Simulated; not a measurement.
Reactions of `CC1=C[CH]1[SnH3]`.

Program: an electronic-structure code. Geometries: PBE0-D4/def2-TZVP. ΔE: electronic, gas phase. CCSD(T)/CBS is the MP2 limit (def2-TZVPP, def2-QZVPP) plus CCSD(T) − MP2 in def2-TZVPP, frozen cores. This one scheme is used for every species. Functionals use def2-TZVPP. def2 core potentials past Kr. For Sn outer-core shells are correlated without core-valence functions, which leaves a few kJ/mol of doubt a bond. Each species was taken in one conformer, which may not be the lowest.

| reaction | ωB97X-V (eV) | CCSD(T)/CBS(def2) (eV) |
| --- | --- | --- |
| `CC1=C[CH]1[SnH3]` + `N[SiH3]` → `[SiH3][NH][SnH3]` + `CC1=CC1` | -0.32 | -0.30 |
| `CC1=C[CH]1[SnH3]` → `C#[C][SnH]([CH3])[CH3]` | -1.35 | -1.69 |
| `CC1=C[CH]1[SnH3]` + `N[SiH3]` → `N[SiH2][SnH3]` + `CC1=CC1` | -0.50 | -0.46 |
| `CC1=C[CH]1[SnH3]` + `COBO` → `OB[O][SnH3]` + `CC1=CC1C` | -1.20 | -1.21 |
| `CC1=C[CH]1[SnH3]` + `C=CF` → `C=[CH][SnH3]` + `CC1=CC1F` | -0.36 | -0.32 |
| `CC1=C[CH]1[SnH3]` + `FCC1=CC1` → `[SnH3][CH2]C1=CC1` + `CC1=CC1F` | -0.62 | -0.59 |
| `CC1=C[CH]1[SnH3]` + `C#CC` → `CC#[C][SnH3]` + `CC1=CC1` | -0.47 | -0.42 |
| `CC1=C[CH]1[SnH3]` → `C=[CH][SnH2][CH]=C` | -1.07 | -1.32 |

Largest T1 diagnostic: 0.014, for `OB[O][SnH3]`.

Wall-clock times of runs on species here: CCSD(T)/def2-TZVPP single point (17 runs), 3.6 s to 8.6 min each. They ran on 2 to 4 threads of various AMD EPYC and Arm Neoverse processors (where recorded), plus one NVIDIA H100 GPU for 3 of the runs. Some shared hosts and GPUs; development build.
